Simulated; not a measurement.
# Nudged elastic band run: GaH8PSi

The input (input.yaml):

```yaml
crystal:
  periodic: [false, false, false]
  atoms:
    - { symbol: Ga, position_ang: [-0.55672, -1.059086, -0.680917] }
    - { symbol: Si, position_ang: [1.203484, -0.828366, 0.945957] }
    - { symbol: H, position_ang: [-0.223119, -1.114175, -2.221176] }
    - { symbol: H, position_ang: [-2.043401, -1.322298, -0.230352] }
    - { symbol: H, position_ang: [0.375197, 1.958497, -0.251464] }
    - { symbol: P, position_ang: [-1.002904, 2.184267, -0.544378] }
    - { symbol: H, position_ang: [2.349357, -0.020491, 0.415705] }
    - { symbol: H, position_ang: [0.717419, -0.151459, 2.192175] }
    - { symbol: H, position_ang: [1.748112, -2.16677, 1.347333] }
    - { symbol: H, position_ang: [-1.479411, 1.391335, 0.542556] }
    - { symbol: H, position_ang: [-1.087913, 1.128647, -1.51544] }
basis:
  gaussian: { orbitals: def2-SVP }
hamiltonian:
  xc: pbe0
  dispersion: d4
neb:
  order_check: false
  images: 7
  f_tol: 0.05
  max_iterations: 60
  final_atoms:
    - { symbol: Ga, position_ang: [-1.02538763, -0.81436913, -0.78885043] }
    - { symbol: Si, position_ang: [1.49301548, -0.14350716, 1.25513639] }
    - { symbol: H, position_ang: [-0.15659335, -1.62964599, -1.81145136] }
    - { symbol: H, position_ang: [-2.05056101, -1.50106603, 0.18129969] }
    - { symbol: H, position_ang: [0.80414638, 0.88418161, 2.07989833] }
    - { symbol: P, position_ang: [-0.90422174, 1.51543598, -0.85522014] }
    - { symbol: H, position_ang: [2.24037653, 0.45666647, 0.11847483] }
    - { symbol: H, position_ang: [2.38866188, -0.99511112, 2.09232132] }
    - { symbol: H, position_ang: [0.44323642, -1.08406546, 0.70196617] }
    - { symbol: H, position_ang: [-2.30811091, 1.71769548, -0.69298599] }
    - { symbol: H, position_ang: [-0.92446105, 1.59388635, -2.28058981] }
  initial_path:
    images:
      - { positions_ang: [[-0.55672, -1.059086, -0.680917], [1.203484, -0.828366, 0.945957], [-0.223119, -1.114175, -2.221176], [-2.043401, -1.322298, -0.230352], [0.375197, 1.958497, -0.251464], [-1.002904, 2.184267, -0.544378], [2.349357, -0.020491, 0.415705], [0.717419, -0.151459, 2.192175], [1.748112, -2.16677, 1.347333], [-1.479411, 1.391335, 0.542556], [-1.087913, 1.128647, -1.51544]] }
      - { positions_ang: [[-0.56526991, -1.01454337, -0.73917072], [1.22139374, -0.70409623, 0.9593358], [-0.09162516, -1.26558979, -2.14774299], [-1.97267442, -1.43336079, -0.24181356], [0.38394463, 1.77202985, -0.08912782], [-0.9669267, 2.08149266, -0.60623945], [2.40559824, -0.10820003, 0.38874279], [0.91185701, -0.12736911, 2.25062562], [1.50676706, -2.06244137, 1.26115091], [-1.53767225, 1.42401223, 0.47903542], [-1.29529125, 1.43816695, -1.514797]] }
      - { positions_ang: [[-0.57381983, -0.97000074, -0.79742444], [1.23930348, -0.57982647, 0.9727146], [0.03986869, -1.41700458, -2.07430998], [-1.90194784, -1.54442359, -0.25327512], [0.39269227, 1.58556271, 0.07320835], [-0.9309494, 1.97871832, -0.6681009], [2.46183948, -0.19590907, 0.36178058], [1.10629501, -0.10327922, 2.30907623], [1.26542213, -1.95811274, 1.17496883], [-1.5959335, 1.45668946, 0.41551484], [-1.5026695, 1.74768691, -1.51415399]] }
      - { positions_ang: [[-0.58236974, -0.92545811, -0.85567816], [1.25721322, -0.4555567, 0.98609341], [0.17136253, -1.56841937, -2.00087698], [-1.83122125, -1.65548638, -0.26473668], [0.4014399, 1.39909556, 0.23554453], [-0.8949721, 1.87594397, -0.72996235], [2.51808072, -0.2836181, 0.33481836], [1.30073302, -0.07918933, 2.36752685], [1.02407719, -1.8537841, 1.08878674], [-1.65419474, 1.4893667, 0.35199426], [-1.71004774, 2.05720686, -1.51351099]] }
      - { positions_ang: [[-0.59091965, -0.88091548, -0.91393188], [1.27512296, -0.33128693, 0.99947221], [0.30285638, -1.71983416, -1.92744397], [-1.76049467, -1.76654917, -0.27619824], [0.41018753, 1.21262841, 0.39788071], [-0.8589948, 1.77316963, -0.79182379], [2.57432195, -0.37132714, 0.30785615], [1.49517103, -0.05509944, 2.42597747], [0.78273226, -1.74945547, 1.00260466], [-1.71245599, 1.52204393, 0.28847368], [-1.91742599, 2.36672682, -1.51286799]] }
      - { positions_ang: [[-0.69953665, -0.86427889, -0.88266152], [1.32959609, -0.28434199, 1.06338825], [0.18799395, -1.69728712, -1.89844582], [-1.83301126, -1.70017839, -0.16182376], [0.50867725, 1.13051671, 0.81838511], [-0.87030153, 1.70873622, -0.80767288], [2.4908356, -0.16432873, 0.26051082], [1.71854374, -0.29010236, 2.34256343], [0.6978583, -1.58310797, 0.92744504], [-1.86136972, 1.57095682, 0.04310877], [-1.66918476, 2.1735167, -1.70479844]] }
      - { positions_ang: [[-0.80815364, -0.84764231, -0.85139116], [1.38406922, -0.23739704, 1.1273043], [0.07313151, -1.67474007, -1.86944767], [-1.90552784, -1.6338076, -0.04744928], [0.60716696, 1.04840501, 1.23888952], [-0.88160827, 1.64430281, -0.82352197], [2.40734924, 0.04266967, 0.21316549], [1.94191645, -0.52510528, 2.25914939], [0.61298434, -1.41676047, 0.85228541], [-2.01028345, 1.6198697, -0.20225615], [-1.42094352, 1.98030658, -1.8967289]] }
      - { positions_ang: [[-0.91677064, -0.83100572, -0.82012079], [1.43854235, -0.1904521, 1.19122034], [-0.04173092, -1.65219303, -1.84044951], [-1.97804443, -1.56743681, 0.06692521], [0.70565667, 0.96629331, 1.65939392], [-0.892915, 1.57986939, -0.83937105], [2.32386289, 0.24966807, 0.16582016], [2.16528917, -0.7601082, 2.17573536], [0.52811038, -1.25041296, 0.77712579], [-2.15919718, 1.66878259, -0.44762107], [-1.17270229, 1.78709647, -2.08865935]] }
      - { positions_ang: [[-1.02538763, -0.81436913, -0.78885043], [1.49301548, -0.14350716, 1.25513639], [-0.15659335, -1.62964599, -1.81145136], [-2.05056101, -1.50106603, 0.18129969], [0.80414638, 0.88418161, 2.07989833], [-0.90422174, 1.51543598, -0.85522014], [2.24037653, 0.45666647, 0.11847483], [2.38866188, -0.99511112, 2.09232132], [0.44323642, -1.08406546, 0.70196617], [-2.30811091, 1.71769548, -0.69298599], [-0.92446105, 1.59388635, -2.28058981]] }
```

Launched with:

```bash
$ dft run input.yaml --threads 2 --pin off --max-ram 3072MiB --backend cpu --events-out ev --progress --plain --runs-dir out
```

Output, in part (warnings, iteration lines, the closing report on the highest movable image, with atoms numbered from 0):

```
NEB end point (image 0): max|allowed force component| = 2.496e-2 eV/Å (the criterion of neb.relax_end_points is 1.000e-2)
NEB end point (image 8): max|allowed force component| = 2.841e-2 eV/Å (the criterion of neb.relax_end_points is 1.000e-2)
NEB iter   1: max|band force component| = 1.895e1 eV/Å  barrier→ = 5.3615 eV  barrier← = 5.6719 eV  Δτ_max = 0.2000 Å  (212 SCF iters)
NEB iter   2: max|band force component| = 6.680e0 eV/Å  barrier→ = 2.3055 eV  barrier← = 2.6160 eV  Δτ_max = 0.2000 Å  (189 SCF iters)
NEB iter   3: max|band force component| = 2.777e0 eV/Å  barrier→ = 1.5800 eV  barrier← = 1.8905 eV  Δτ_max = 0.2000 Å  (184 SCF iters)
NEB iter   4: max|band force component| = 1.035e0 eV/Å  barrier→ = 1.2032 eV  barrier← = 1.5137 eV  Δτ_max = 0.2000 Å  (181 SCF iters)
NEB iter   5: max|band force component| = 1.622e0 eV/Å  barrier→ = 0.6961 eV  barrier← = 1.0065 eV  Δτ_max = 0.2000 Å  (170 SCF iters)
NEB iter   6: max|band force component| = 1.995e0 eV/Å  barrier→ = 0.9262 eV  barrier← = 1.2366 eV  Δτ_max = 0.2000 Å  (172 SCF iters)
NEB iter   7: max|band force component| = 1.217e0 eV/Å  barrier→ = 1.2719 eV  barrier← = 1.5823 eV  Δτ_max = 0.2000 Å  (176 SCF iters)
NEB iter   8: max|band force component| = 2.243e0 eV/Å  barrier→ = 1.2981 eV  barrier← = 1.6085 eV  Δτ_max = 0.2000 Å  (173 SCF iters)
NEB iter   9: max|band force component| = 1.938e0 eV/Å  barrier→ = 1.0154 eV  barrier← = 1.3259 eV  Δτ_max = 0.2000 Å  (175 SCF iters)
NEB iter  10: max|band force component| = 2.360e0 eV/Å  barrier→ = 1.1642 eV  barrier← = 1.4746 eV  Δτ_max = 0.1003 Å  (172 SCF iters)
NEB iter  11: max|band force component| = 1.736e0 eV/Å  barrier→ = 1.3599 eV  barrier← = 1.6703 eV  Δτ_max = 0.1008 Å  (166 SCF iters)
NEB iter  12: max|band force component| = 1.232e0 eV/Å  barrier→ = 1.6658 eV  barrier← = 1.9762 eV  Δτ_max = 0.2000 Å  (163 SCF iters)
NEB iter  13: max|band force component| = 1.138e0 eV/Å  barrier→ = 2.0449 eV  barrier← = 2.3553 eV  Δτ_max = 0.2000 Å  (175 SCF iters)
NEB iter  14: max|band force component| = 1.981e0 eV/Å  barrier→ = 1.9143 eV  barrier← = 2.2248 eV  Δτ_max = 0.0997 Å  (173 SCF iters)
NEB iter  15: max|band force component| = 2.169e0 eV/Å  barrier→ = 1.6589 eV  barrier← = 1.9693 eV  Δτ_max = 0.1003 Å  (163 SCF iters)
NEB iter  16: max|band force component| = 2.216e0 eV/Å  barrier→ = 1.3028 eV  barrier← = 1.6132 eV  Δτ_max = 0.2000 Å  (160 SCF iters)
NEB iter  17: max|band force component| = 2.150e0 eV/Å  barrier→ = 0.7210 eV  barrier← = 1.0315 eV  Δτ_max = 0.2000 Å  (167 SCF iters)
NEB iter  18: max|band force component| = 1.429e0 eV/Å  barrier→ = 0.5929 eV  barrier← = 0.9034 eV  Δτ_max = 0.2000 Å  (164 SCF iters)
NEB iter  19: max|band force component| = 7.506e-1 eV/Å  barrier→ = 1.0983 eV  barrier← = 1.4087 eV  Δτ_max = 0.2000 Å  (176 SCF iters)
NEB iter  20: max|band force component| = 7.470e-1 eV/Å  barrier→ = 1.6540 eV  barrier← = 1.9645 eV  Δτ_max = 0.1013 Å  (176 SCF iters)
NEB iter  21: max|band force component| = 7.038e-1 eV/Å  barrier→ = 1.7313 eV  barrier← = 2.0418 eV  Δτ_max = 0.1010 Å  (164 SCF iters)
NEB iter  22: max|band force component| = 7.455e-1 eV/Å  barrier→ = 1.6093 eV  barrier← = 1.9198 eV  Δτ_max = 0.1983 Å  (164 SCF iters)
NEB iter  23: max|band force component| = 1.041e0 eV/Å  barrier→ = 1.3103 eV  barrier← = 1.6207 eV  Δτ_max = 0.2000 Å  (166 SCF iters)
NEB iter  24: max|band force component| = 8.725e-1 eV/Å  barrier→ = 0.9244 eV  barrier← = 1.2348 eV  Δτ_max = 0.1003 Å  (161 SCF iters)
NEB iter  25: max|band force component| = 7.734e-1 eV/Å  barrier→ = 0.6890 eV  barrier← = 0.9994 eV  Δτ_max = 0.1005 Å  (162 SCF iters)
NEB iter  26: max|band force component| = 9.525e-1 eV/Å  barrier→ = 0.4610 eV  barrier← = 0.7714 eV  Δτ_max = 0.1010 Å  (163 SCF iters)
NEB iter  27: max|band force component| = 7.458e-1 eV/Å  barrier→ = 0.2574 eV  barrier← = 0.5678 eV  Δτ_max = 0.2000 Å  (158 SCF iters)
NEB iter  28: max|band force component| = 5.596e-1 eV/Å  barrier→ = 0.1116 eV  barrier← = 0.4220 eV  Δτ_max = 0.1999 Å  (173 SCF iters)
NEB iter  29: max|band force component| = 8.450e-1 eV/Å  barrier→ = 0.0517 eV  barrier← = 0.3621 eV  Δτ_max = 0.1004 Å  (169 SCF iters)
NEB iter  30: max|band force component| = 2.684e-1 eV/Å  barrier→ = 0.0459 eV  barrier← = 0.3563 eV  CI = image 1  Δτ_max = 0.1995 Å  (159 SCF iters)
NEB iter  31: max|band force component| = 2.342e-1 eV/Å  barrier→ = 0.0864 eV  barrier← = 0.3968 eV  CI = image 1  Δτ_max = 0.2000 Å  (163 SCF iters)
NEB iter  32: max|band force component| = 5.305e-1 eV/Å  barrier→ = 0.2010 eV  barrier← = 0.5114 eV  CI = image 1  Δτ_max = 0.1009 Å  (166 SCF iters)
NEB iter  33: max|band force component| = 6.734e-1 eV/Å  barrier→ = 0.3180 eV  barrier← = 0.6285 eV  CI = image 1  Δτ_max = 0.2000 Å  (156 SCF iters)
NEB iter  34: max|band force component| = 8.382e-1 eV/Å  barrier→ = 0.6418 eV  barrier← = 0.9522 eV  CI = image 1  Δτ_max = 0.2000 Å  (164 SCF iters)
NEB iter  35: max|band force component| = 6.479e-1 eV/Å  barrier→ = 0.7341 eV  barrier← = 1.0445 eV  CI = image 1  Δτ_max = 0.2000 Å  (164 SCF iters)
NEB iter  36: max|band force component| = 4.382e-1 eV/Å  barrier→ = 1.0145 eV  barrier← = 1.3249 eV  CI = image 1  Δτ_max = 0.1009 Å  (164 SCF iters)
NEB iter  37: max|band force component| = 2.665e-1 eV/Å  barrier→ = 1.0668 eV  barrier← = 1.3772 eV  CI = image 1  Δτ_max = 0.1001 Å  (164 SCF iters)
NEB iter  38: max|band force component| = 1.641e-1 eV/Å  barrier→ = 1.0442 eV  barrier← = 1.3546 eV  CI = image 1  Δτ_max = 0.1001 Å  (158 SCF iters)
NEB iter  39: max|band force component| = 6.914e-2 eV/Å  barrier→ = 1.0393 eV  barrier← = 1.3498 eV  CI = image 1  Δτ_max = 0.1980 Å  (159 SCF iters)
NEB iter  40: max|band force component| = 6.409e-2 eV/Å  barrier→ = 1.0377 eV  barrier← = 1.3481 eV  CI = image 1  Δτ_max = 0.1091 Å  (156 SCF iters)
NEB iter  41: max|band force component| = 4.931e-2 eV/Å  barrier→ = 1.0371 eV  barrier← = 1.3476 eV  CI = image 1  Δτ_max = 0.0000 Å  (327 SCF iters)
Total energy: -69646.75303474 eV, -2559.4709657619 hartree
Atom 0 at    -0.661777    -0.657082    -0.673324 Å, force     0.021200     0.023314     0.022006 eV/Å
Atom 1 at     1.339732    -0.703771     0.980186 Å, force    -0.008320     0.012706    -0.006708 eV/Å
Atom 2 at    -0.018422    -0.983279    -2.049244 Å, force    -0.001806     0.003467     0.003995 eV/Å
Atom 3 at    -1.860221    -1.204315     0.146476 Å, force     0.003367    -0.003511    -0.003543 eV/Å
Atom 4 at     0.228779     0.575845     0.093118 Å, force    -0.009642    -0.027475    -0.007140 eV/Å
Atom 5 at    -0.800929     1.956086    -0.615628 Å, force    -0.003595     0.002271    -0.000062 eV/Å
Atom 6 at     2.587851     0.009378     0.569846 Å, force    -0.004181    -0.003236    -0.002668 eV/Å
Atom 7 at     0.989899    -0.318795     2.381532 Å, force     0.001597     0.001461    -0.002767 eV/Å
Atom 8 at     1.603501    -2.177867     0.940097 Å, force    -0.002258    -0.006734     0.001303 eV/Å
Atom 9 at    -2.011343     1.783396     0.118240 Å, force     0.002498    -0.003998    -0.000841 eV/Å
Atom 10 at    -1.396970     1.720504    -1.891301 Å, force     0.001140     0.001735    -0.003576 eV/Å
Dipole moment:    -0.117090    -0.042979    -0.021384 e Å
```

It converged. The profile has 2 maxima (images 1, 4) with wells between them (image 3): this band takes more than one step, which may be the mechanism or a detour left from its start path. Neighbouring images differ by up to 1.2 eV, so the band resolves the path poorly. A vibrational analysis at the climbing image gives one clearly imaginary mode, 985i cm⁻¹: a first-order saddle point. The orbitals stay closed-shell, which can raise the energy where a bond breaks towards radicals; this wasn't checked here.

Final band (atoms are numbered from 1 in the order of the input):

```json
{"image": "0", "path coordinate (Å)": "0.00", "energy (eV)": "0.00", "Ga1–Si2 (Å)": "2.41", "H5–P6 (Å)": "1.43", "Ga1–P6 (Å)": "3.28"}
{"image": "1", "path coordinate (Å)": "2.05", "energy (eV)": "1.04", "Ga1–Si2 (Å)": "2.60", "H5–P6 (Å)": "1.86", "Ga1–P6 (Å)": "2.62"}
{"image": "2", "path coordinate (Å)": "3.31", "energy (eV)": "-0.21", "Ga1–Si2 (Å)": "3.22", "H5–P6 (Å)": "2.79", "Ga1–P6 (Å)": "2.34"}
{"image": "3", "path coordinate (Å)": "4.57", "energy (eV)": "-0.27", "Ga1–Si2 (Å)": "3.22", "H5–P6 (Å)": "3.24", "Ga1–P6 (Å)": "2.33"}
{"image": "4", "path coordinate (Å)": "5.83", "energy (eV)": "-0.19", "Ga1–Si2 (Å)": "3.55", "H5–P6 (Å)": "3.34", "Ga1–P6 (Å)": "2.32"}
{"image": "5", "path coordinate (Å)": "7.09", "energy (eV)": "-0.24", "Ga1–Si2 (Å)": "3.42", "H5–P6 (Å)": "3.38", "Ga1–P6 (Å)": "2.33"}
{"image": "6", "path coordinate (Å)": "8.35", "energy (eV)": "-0.29", "Ga1–Si2 (Å)": "3.22", "H5–P6 (Å)": "3.53", "Ga1–P6 (Å)": "2.33"}
{"image": "7", "path coordinate (Å)": "9.61", "energy (eV)": "-0.31", "Ga1–Si2 (Å)": "3.27", "H5–P6 (Å)": "3.39", "Ga1–P6 (Å)": "2.33"}
{"image": "8", "path coordinate (Å)": "10.87", "energy (eV)": "-0.31", "Ga1–Si2 (Å)": "3.31", "H5–P6 (Å)": "3.45", "Ga1–P6 (Å)": "2.33"}
```

Run time: 16 min on 2 threads of Intel(R) Xeon(R) Platinum 8488C (Sapphire Rapids), with other jobs on the host, peak memory 0.29 GiB.
